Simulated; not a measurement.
In+, configuration [Ar] 3d10 4s2 4p4 4d10 5s2 4f2 (not the ground configuration). Method: scalar-relativistic Kohn-Sham, BLYP, spin-polarised, spherical densities, finite nucleus; open shells are filled with parallel spins first (spin-orbit coupling, left out, can overturn this in heavy ions); Fermi nuclear charge, rms radius 4.6156 fm; computed with a radial shooting solver on a logarithmic mesh with Libxc functionals.

Normalised radial functions P(r) = r R(r), r in bohr:

```
   r/bohr * 4d down, o 5s up (the largest magnitude, 1.04, reaches the edge; | marks zero, & curves that meet)
 0.002249                             *o
 0.003073                             *o
 0.004198                             * o
 0.005735                             * o
 0.007897                             * o
  0.01079                             *  o
  0.01474                             *  o
  0.02014                             *  o
  0.02751                             * o
  0.03788                             o*
  0.05176                           o | *
  0.07071                         o   |   *
   0.0966                        o    |      *
    0.132                           o |          *
   0.1803                             |  o          *
   0.2483                             |      o     *
   0.3392                             |   o *
   0.4634                      * o    |
    0.633         *        o          |
   0.8648  *                    o     |
    1.181     *                       |       o
    1.627              *              |                  o
    2.223                       *     |                   o
    3.037                           * |           o
    4.149                             *   o
    5.668                             *o
    7.743                             &
    10.66                             &
    14.57                             &
     19.9                             &
```

4d down: eigenvalue -47.077 eV, 1 radial node at r = 0.399 bohr, <r> = 1.09 bohr, 90 % of the charge inside 1.68 bohr. 5s up: eigenvalue -26.932 eV, 4 radial nodes at r = 0.0372, 0.148, 0.399, 0.995 bohr, <r> = 2.13 bohr, 90 % of the charge inside 3.07 bohr.

Run time: the calculation behind this took 0.23 s on one thread (processor not recorded).
